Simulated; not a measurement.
Results of a calculation; reference values are marked as such.
Ionisation ladder of rubidium, from Rb XXIII to Rb XXXVII. Each ion is in the ground configuration listed by NIST, and IE = E(next ion) - E(this ion), with E = 0 for the bare nucleus. Level of theory: scalar-relativistic Kohn-Sham, PBE, spin-polarised, spherical densities, finite nucleus; open shells are filled with parallel spins first (spin-orbit coupling, left out, can overturn this in heavy ions); Fermi nuclear charge, rms radius 4.2036 fm (a radial shooting solver on a logarithmic mesh with Libxc functionals).

| species | configuration | E (hartree) | IE, Delta-SCF (eV) | -e(HOMO) (eV) | HOMO | <r> HOMO (bohr) | IE, NIST (eV) | kind | error (eV) |
|---|---|---|---|---|---|---|---|---|---|
| Rb XXIII | [Ne] 3s2 3p3 | -2679.65463 | 1023.8 | 998.41 | 3p up | 0.432 | 1024 | semi-emp. | -0.2 |
| Rb XXIV | [Ne] 3s2 3p2 | -2642.02902 | 1075.1 | 1049.7 | 3p up | 0.427 | 1080 | semi-emp. | -4.9 |
| Rb XXV | [Ne] 3s2 3p1 | -2602.51984 | 1125.9 | 1100.8 | 3p up | 0.423 | 1125 | semi-emp. | +0.9 |
| Rb XXVI | [Ne] 3s2 | -2561.14369 | 1242.5 | 1219.3 | 3s | 0.431 | 1243 | semi-emp. | 0.0 |
| Rb XXVII | [Ne] 3s1 | -2515.48083 | 1298.5 | 1275.0 | 3s up | 0.427 | 1294.6 | semi-emp. | +4.0 |
| Rb XXVIII | [Ne] | -2467.76019 | 3152.7 | 3080.8 | 2p | 0.151 | 3133 | semi-emp. | +19.4 |
| Rb XXIX | [He] 2s2 2p5 | -2351.90209 | 3297.8 | 3225.9 | 2p down | 0.150 | 3281 | semi-emp. | +16.8 |
| Rb XXX | [He] 2s2 2p4 | -2230.71018 | 3441.7 | 3370.8 | 2p down | 0.148 | 3443 | semi-emp. | -1.3 |
| Rb XXXI | [He] 2s2 2p3 | -2104.23118 | 3639.3 | 3562.8 | 2p up | 0.146 | 3600 | semi-emp. | +39.3 |
| Rb XXXII | [He] 2s2 2p2 | -1970.49101 | 3793.2 | 3716.9 | 2p up | 0.144 | 3815 | semi-emp. | -21.8 |
| Rb XXXIII | [He] 2s2 2p1 | -1831.09190 | 3945.6 | 3870.4 | 2p up | 0.142 | 3988 | semi-emp. | -42.4 |
| Rb XXXIV | [He] 2s2 | -1686.09241 | 4214.8 | 4157.5 | 2s | 0.165 | 4214 | semi-emp. | +0.8 |
| Rb XXXV | [He] 2s1 | -1531.19987 | 4363.5 | 4305.5 | 2s up | 0.164 | 4356.9 | theory | +6.6 |
| Rb XXXVI | [He] | -1370.84568 | 18330.1 | 18097.5 | 1s | 0.0400 | 18305.9 | theory | +24.2 |
| Rb XXXVII | 1s1 | -697.22731 | 18972.5 | 18736.1 | 1s up | 0.0396 | 18965.5 | theory | +7.0 |

Reference values: NIST Atomic Spectra Database (exp. = measured, semi-emp. = semi-empirical, theory = theoretical value adopted there). Errors are taken from the NIST values before rounding. The ionisation energy per charge of the ion left behind rises most, in proportion, at Rb XXXVI ([He]), from 124.67 to 509.17 eV. Against the entries that are not theoretical the mean signed error is 0.0 % and the largest +1.1 %. Open shells are spherical and high-spin; term and fine-structure splittings are not resolved.

Run times: 15 timed runs behind this took 0.04 to 0.14 s of wall time each (median 0.1 s), on one thread (processor not recorded).
